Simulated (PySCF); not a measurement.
From one molecule to another.

First species: C5H14P2S.
Z-matrix (Å and degrees, GFN2-xTB geometry), rows numbered from 1:
```
C 
C   1  1.5225
C   2  1.5235  1  112.84
P   2  1.8588  1  112.39  3   124.93
S   4  1.9276  2  114.80  1   172.97
C   4  1.8445  2  106.79  1   -58.76
C   6  1.5221  4  108.37  2  -175.50
P   7  1.8599  6  109.25  4   -55.48
H   1  1.0881  2  110.93  3   -55.18
H   1  1.0893  2  110.87  3  -176.05
H   1  1.0884  2  109.88  3    64.36
H   2  1.1004  1  109.40  3  -121.08
H   3  1.0892  2  110.92  1    53.86
H   3  1.0901  2  109.95  1   174.03
H   3  1.0881  2  110.54  1   -66.20
H   4  1.4010  2   99.69  1    47.54
H   6  1.0934  4  109.57  2    63.03
H   6  1.0959  4  107.78  2   -55.70
H   7  1.0931  6  111.44  4  -178.99
H   7  1.0960  6  109.03  4    60.88
H   8  1.3916  7   95.53  6  -171.88
H   8  1.3973  7   95.70  6   -78.93
```

Second species: C₅H₁₄P₂S.
SMILES: `CC[P@@](C)(=S)P(C)C`

Levels: PBE0/pcSseg-1 for dipole moment, HOMO energy, LUMO energy and HOMO–LUMO gap; GFN2-xTB for rotational constant A and rotational constant C. Geometries: GFN2-xTB. Each species is one conformer at its optimised geometry, gas phase, non-relativistic unless stated. Electronic properties by PySCF.

The conformers computed, where there is a choice (atom-mapped SMILES and torsion angles):
- `[CH3:1][CH:2]([CH3:3])[P@@H:4](=[S:5])[CH2:6][CH2:7][PH2:8]`: C1–C2–P4–S5 173°, C2–P4–C6–C7 -175°, P4–C6–C7–P8 -55°, H–P8–C7–C6 -172°, H–P8–C7–C6 -79°
- `[CH3:1][CH2:2][P@@:3]([CH3:4])(=[S:5])[P:6]([CH3:7])[CH3:8]`: C1–C2–P3–C4 60°, C2–P3–P6–C7 -173°

Problem. Which of the two has the higher dipole moment, and by how much?

Solution. The first: 4.77 D against 3.53 D, a difference of 1.24 D.

Problem. Which has the higher HOMO–LUMO gap?

Solution. The first: 6.77 eV against 6.22 eV, a difference of 0.55 eV.

Problem. Which has the higher LUMO energy?

Solution. The first: 0.32 eV against -0.06 eV, a difference of 0.38 eV.

Problem. Which of the two has the higher HOMO energy, and by how much?

Solution. The second: -6.28 eV against -6.45 eV, a difference of 0.17 eV.

Problem. Which of the two has the higher rotational constant A, and by how much?

Solution. The first: 1.685 GHz against 1.236 GHz, a difference of 0.449 GHz.

Problem. Which has the higher rotational constant C?

Solution. The second: 0.849 GHz against 0.625 GHz, a difference of 0.224 GHz.

On the first: The dipole matches unit charges of opposite sign 0.99 Å apart (1 e·Å = 4.8032 D).

On the second: In atomic units the dipole is 1.39 e·bohr (1 au = 2.5417 D).

Time and hardware: of two timed runs behind this (PBE0/pcSseg-1 NMR shielding; inputs of 22 atoms), the shorter took 42 s of wall time and the longer 2.3 min, on one thread (processor not recorded).
